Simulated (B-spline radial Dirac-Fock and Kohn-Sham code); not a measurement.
These are calculated numbers from a radial atomic solver; the model is relaxed Dirac-Fock hole states (ΔSCF) with Breit and QED corrections and a finite nucleus. Free atoms and ions in their tabulated ground configurations, energies from the vacuum level.

Question: Order these levels by binding energy, lowest first.
A. Zr⁴⁺ 4s
B. Th²⁺ 6s
C. Rn³⁺ 6s
D. Cf⁵⁺ 6s
E. Ta³⁺ 5p3/2
F. Ru³⁺ 4p1/2

Answer: C (55.89 eV), B (63.85 eV), E (71.65 eV), F (93.15 eV), A (108.1 eV), D (126.6 eV).
